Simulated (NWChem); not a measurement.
|  | SMILES | formula | geometry optimised at |
|---|---|---|---|
| A | [BeH][O]C | CH4BeO | PBE0/def2-SVP |
| B | C[O][ZnH] | CH4OZn | PBE0/def2-SVP |
| C | [Se](C)C | C2H6Se | PBE0/def2-SVP |
| D | CO[TeH] | CH4OTe | PBE0/def2-SVP |

Rank by vertical ionisation energy (ΔSCF), lowest first, as NWChem gives it at PBE0/def2-SVP; def2 core potentials past Kr. Flexible species stand in one conformer each, which need not be the lowest.

C (8.28 eV), D (8.61 eV), B (9.42 eV), A (10.99 eV)
